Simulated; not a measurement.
Reactions of `C[SiH2][SiH2]Cl`.

Program: an electronic-structure code. Geometries: PBE0-D4/def2-TZVP. ΔE: electronic, gas phase. CBS: MP2 limit from def2 TZ/QZ plus the TZ coupled-cluster correction, frozen cores. Small cases extrapolate CCSD(T) itself. Elements past krypton have def2 core potentials. For Ga, I, Sn outer-core shells are correlated without core-valence functions, which leaves a few kJ/mol of doubt a bond. Scalar relativity is left out up to krypton. One conformer a species, not always the lowest. Close contacts that the SMILES don't draw, and that count in the energies: H···Al 1.92 Å in `B[S][Al]([F])[F]`.

(1) Order these by ΔE at CCSD(T)/CBS, lowest first. (An estimate is asked.)
A. `C[SiH2][SiH2]Cl` + HI → `Cl[SiH2]I` + `C[SiH3]`
B. `C[SiH2][SiH2]Cl` + H–F → `F[SiH2][SiH2]Cl` + CH₄
C. `C[SiH2][SiH2]Cl` + `B[CH2][SnH2][F]` → `C[SiH2][SnH2][F]` + `BC[SiH2]Cl`
D. `C[SiH2][SiH2]Cl` + `B[S][Al]([F])[F]` → `BS[SiH2][SiH2]C` + `[F][Al]([F])[Cl]`
E. `C[SiH2][SiH2]Cl` + `BOC1CO1` → `Cl[SiH2]OC1CO1` + `B[SiH2]C`
F. `C[SiH2][SiH2]Cl` + `[NH2][Ga]([F])[SH]` → `C[SiH2][SiH2]S` + `[NH2][Ga]([F])[Cl]`
G. `C[SiH2][SiH2]Cl` + `CNC[SiH2]Cl` → `C[SiH2]C[SiH2]Cl` + `CN[SiH2]Cl`

Largest T1 diagnostic: 0.015, for `B[S][Al]([F])[F]`.

Extrapolated directly: `C[SiH2][SiH2]Cl` + H–F → `F[SiH2][SiH2]Cl` + CH₄.

Results:

(1) G (-161.6 kJ/mol), B (-123.7 kJ/mol), A (-86.2 kJ/mol), C (-28.3 kJ/mol), D (-4.9 kJ/mol), F (+12.0 kJ/mol), E (+59.2 kJ/mol).

Wall times of runs on species here (2 to 14 atoms): PBE0-D4/def2-TZVP relaxation (22 runs), 0.76 to 73 s each on 2 to 4 threads, plus one NVIDIA H100 GPU for one of the runs; PBE0-D4/def2-TZVP vibrational analysis (14 runs), 1.2 s to 7.8 min each on 2 to 4 threads. They ran on various AMD EPYC, Arm Neoverse and Intel Xeon processors (where recorded). Some hosts and some GPUs were shared, so the times are rough. The program was a development build.
